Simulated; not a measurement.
Th IV, 87 electrons, occupied as [Rn] 5f1.

Calculated with a radial shooting solver on a logarithmic mesh with Libxc functionals: Dirac Kohn-Sham, LB94 model potential, spin-unpolarised, spherical densities, finite nucleus; open shells fill j = l - 1/2 first; Fermi nuclear charge, rms radius 5.7848 fm.

Energy parts (eV):
kinetic: 875044.75
electron-nucleus: -1853386.62
Hartree: 269187.05
(The LB94 potential has no energy functional, so no total or exchange-correlation energy is given.)

Orbitals (lengths in bohr, moments of r in powers of bohr):
1s1/2: occ. 2; eigenvalue (eV) -110023.9; <r^2> 0.0002780
2s1/2: occ. 2; eigenvalue (eV) -20421.82; <r^2> 0.004107
2p1/2: occ. 2; eigenvalue (eV) -19712.52; <r^2> 0.002836
2p3/2: occ. 4; eigenvalue (eV) -16254.87; <r^2> 0.004002
3s1/2: occ. 2; eigenvalue (eV) -5143.103; <r^2> 0.02655
3p1/2: occ. 2; eigenvalue (eV) -4813.036; <r^2> 0.02387
3p3/2: occ. 4; eigenvalue (eV) -4021.930; <r^2> 0.03000
3d3/2: occ. 4; eigenvalue (eV) -3483.270; <r^2> 0.02258
3d5/2: occ. 6; eigenvalue (eV) -3320.686; <r^2> 0.02422
4s1/2: occ. 2; eigenvalue (eV) -1311.556; <r^2> 0.1244
4p1/2: occ. 2; eigenvalue (eV) -1162.943; <r^2> 0.1243
4p3/2: occ. 4; eigenvalue (eV) -960.3942; <r^2> 0.1524
4d3/2: occ. 4; eigenvalue (eV) -718.7730; <r^2> 0.1528
4d5/2: occ. 6; eigenvalue (eV) -681.2061; <r^2> 0.1619
4f5/2: occ. 6; eigenvalue (eV) -364.5934; <r^2> 0.1579
4f7/2: occ. 8; eigenvalue (eV) -354.9378; <r^2> 0.1625
5s1/2: occ. 2; eigenvalue (eV) -308.5267; <r^2> 0.5419
5p1/2: occ. 2; eigenvalue (eV) -251.6152; <r^2> 0.5923
5p3/2: occ. 4; eigenvalue (eV) -204.2959; <r^2> 0.7308
5d3/2: occ. 4; eigenvalue (eV) -120.5944; <r^2> 0.9455
5d5/2: occ. 6; eigenvalue (eV) -113.6821; <r^2> 1.006
5f5/2: occ. 1; eigenvalue (eV) -29.9638; <r^2> 2.820
5f7/2: occ. 0; eigenvalue (eV) -29.2818; <r^2> 2.953
6s1/2: occ. 2; eigenvalue (eV) -71.7559; <r^2> 2.625
6p1/2: occ. 2; eigenvalue (eV) -55.2622; <r^2> 3.284
6p3/2: occ. 4; eigenvalue (eV) -47.1940; <r^2> 4.169

The highest occupied level is 5f5/2 at -29.964 eV. The electron density at the nucleus is 5.222e+06 e/bohr^3.

The calculation behind this needed 0.2 s of wall time on one thread (processor not recorded).
